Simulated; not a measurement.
Cost and result up the ladder for trans-PdI2(PEt3)2 (C12H30I2P2Pd) (47 atoms). Total charge 0; singlet. Geometry: PBE-D4/def2-SVP.

| atom | x (Å) | y (Å) | z (Å) |
| --- | --- | --- | --- |
| C1 | -1.0829 | -0.1884 | -3.4442 |
| C2 | -1.7290 | -1.5739 | -3.4259 |
| C3 | -3.0583 | 0.8367 | -1.5707 |
| C4 | -3.8927 | 1.3648 | -2.7382 |
| C5 | -0.7020 | 2.4580 | -2.2868 |
| C6 | 0.8112 | 2.5950 | -2.4708 |
| C7 | -0.0324 | -1.0638 | 3.3807 |
| C8 | -0.9382 | -2.2370 | 3.0026 |
| C9 | 2.3383 | -1.9952 | 1.9484 |
| C10 | 2.9839 | -2.4007 | 3.2738 |
| C11 | 2.1020 | 0.8247 | 2.7100 |
| C12 | 3.0959 | 1.4086 | 1.7045 |
| I13 | -1.3007 | 1.8535 | 1.4877 |
| I14 | 1.5296 | -1.5617 | -1.4436 |
| P15 | -1.2237 | 0.7357 | -1.8409 |
| P16 | 1.1272 | -0.5890 | 2.0156 |
| Pd17 | -0.0070 | 0.0101 | 0.0410 |
| H18 | -1.5287 | 0.4593 | -4.2300 |
| H19 | 0.0024 | -0.2737 | -3.6563 |
| H20 | -2.8258 | -1.5237 | -3.2683 |
| H21 | -1.5557 | -2.0933 | -4.3904 |
| H22 | -1.2891 | -2.2028 | -2.6258 |
| H23 | -3.1821 | 1.4594 | -0.6607 |
| H24 | -3.3741 | -0.1868 | -1.2762 |
| H25 | -3.5947 | 2.3922 | -3.0304 |
| H26 | -3.8187 | 0.7225 | -3.6393 |
| H27 | -4.9641 | 1.4060 | -2.4532 |
| H28 | -1.2518 | 2.7648 | -3.2025 |
| H29 | -1.0554 | 3.0962 | -1.4492 |
| H30 | 1.1923 | 1.9542 | -3.2918 |
| H31 | 1.0821 | 3.6438 | -2.7083 |
| H32 | 1.3482 | 2.3002 | -1.5462 |
| H33 | 0.5682 | -1.2807 | 4.2899 |
| H34 | -0.6335 | -0.1540 | 3.5854 |
| H35 | -0.3608 | -3.1593 | 2.7865 |
| H36 | -1.6436 | -2.4696 | 3.8260 |
| H37 | -1.5360 | -1.9941 | 2.1000 |
| H38 | 3.0974 | -1.7018 | 1.1941 |
| H39 | 1.7977 | -2.8432 | 1.4790 |
| H40 | 3.5360 | -1.5638 | 3.7490 |
| H41 | 2.2413 | -2.7748 | 4.0081 |
| H42 | 3.7152 | -3.2176 | 3.1058 |
| H43 | 1.3457 | 1.5835 | 3.0003 |
| H44 | 2.6059 | 0.4828 | 3.6395 |
| H45 | 2.5692 | 1.7646 | 0.7956 |
| H46 | 3.6401 | 2.2684 | 2.1453 |
| H47 | 3.8512 | 0.6637 | 1.3807 |

The program on 4 threads of AMD EPYC 7R13 on a shared host and a share (37 GiB) of an NVIDIA H100 80GB HBM3. Times are rough, and most runs start from the orbitals of an earlier one. PBE0-D4/def2-TZVP serves as the yardstick here, not as an exact answer. Differences are given only for rows in sets of like size (and for xTB, whose basis is part of the method), since another set adds its own error. Binding counts from free atoms at the same level (C triplet, I doublet, P quartet, Pd singlet, H doublet; other spins of the atoms weren't run), without zero-point energy or a counterpoise term.

In the def2 sets I, Pd take a core potential; there is no spin–orbit coupling. Correlated methods freeze 30 core orbitals; core or outer-core shells of I, Pd are correlated, in sets that lack core-valence functions. Single mean-field runs in def2-SVP, def2-TZVP are fitted with def2-universal-jkfit. No other spin state of charge 0 was run.

Correlated methods converge slowly with the basis.

```
                         level  functions  wall time
               PBE-D4/def2-SVP        437      5.5 s
              PBE0-D4/def2-SVP        437      6.5 s
           r2SCAN-D4/def2-TZVP        766        7 s
             PBE0-D4/def2-TZVP        766        8 s
PBE-D4/def2-TZVP (with forces)        766        9 s
              B97M-V/def2-TZVP        766       11 s
                 MP2/def2-TZVP        766       15 s
```

Problem. Estimate what each level gives for the binding energy per atom (eV).

Solution. 
```
                         level  binding energy per atom (eV)  difference from PBE0-D4/def2-TZVP (eV)                         remarks
               PBE-D4/def2-SVP                          4.01                                       –                               –
              PBE0-D4/def2-SVP                          3.97                                       –                               –
           r2SCAN-D4/def2-TZVP                          3.93                                   -0.01                               –
             PBE0-D4/def2-TZVP                          3.94                                    0.00                               –
PBE-D4/def2-TZVP (with forces)                          3.99                                    0.05                               –
              B97M-V/def2-TZVP                          3.91                                   -0.02                               –
                 MP2/def2-TZVP                          3.82                                   -0.12  test for broken spin undecided
```
